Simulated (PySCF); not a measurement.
**Electric field gradients of `[Cl][Zr+2]12345678([Cl])(<-[cH]9[cH]->1[cH]->2[cH-]->3[cH]->49)<-[cH]1[cH]->5[cH]->6[cH-]->7[cH]->81`, C₁₀H₁₀Cl₂Zr**

Geometry (Å), atoms numbered from 1 in this order:
```xyz
23

Zr    0.693   -0.001    0.001
C    -1.318    0.187    1.448
C    -0.404    1.182    1.867
C     0.720    0.528    2.432
C     0.509   -0.862    2.341
C    -0.741   -1.079    1.712
H    -2.335    0.362    1.120
H    -0.587    2.251    1.884
H     1.553    1.014    2.927
H     1.148   -1.630    2.760
H    -1.234   -2.039    1.605
C    -1.172   -0.618   -1.529
C     0.010   -1.164   -2.076
C     0.848   -0.090   -2.464
C     0.178    1.118   -2.163
C    -1.065    0.795   -1.576
H    -2.060   -1.180   -1.262
H     0.199   -2.214   -2.267
H     1.796   -0.180   -2.983
H     0.517    2.113   -2.428
H    -1.856    1.502   -1.353
Cl    2.296    1.691    0.013
Cl    2.303   -1.686   -0.010
```

Method: field gradients with picture change at PBE/pcSseg-1 (x2c-TZVPall-2c with s functions decontracted on Zr), two-component X2C with spin–orbit coupling (screened-nuclear two-electron part), gas phase, finite nuclei, GFN2-xTB geometry; PySCF 2.14 with density-fitted X2C routines. The geometry comes from tight binding, so the shape of the complex may be an artefact.

Quadrupole moments (barn): 91Zr -0.176, 35Cl -0.08165. Density functionals give field gradients at transition metals only roughly, most of all for d10 centres.

(1) Give Vzz, the asymmetry η and eQq/h.

(2) Where would the pure NQR of 35Cl at Cl22/Cl23 lie?

(3) What do the heavy atoms' gradients become without picture change?

## Answers

(1) 
```tsv
nucleus	atoms	Vzz (au)	η	eQq/h (MHz)
91Zr	Zr1	0.468	0.24	-19.35
35Cl	Cl22/Cl23	0.842	0.84	-16.16
```

(2) I = 3/2: ν = ½|eQq/h|(1 + η²/3)^½ = 9 MHz, an estimate for the free molecule; solids mostly lie some per cent lower.

(3) 
| atoms | with picture change | without |
| --- | --- | --- |
| Zr1 | 0.468 | 0.497 |

Vzz in au. Without picture change the untransformed operator acts on decoupled orbitals, whose amplitude near the nucleus is too large.

Time and hardware: the PySCF run behind this (23 atoms in its input) took 8.2 min of wall time on one thread of Intel Xeon Platinum 8259CL, with a peak memory of 2.3 GiB. The host was shared with other jobs, which can slow a run.
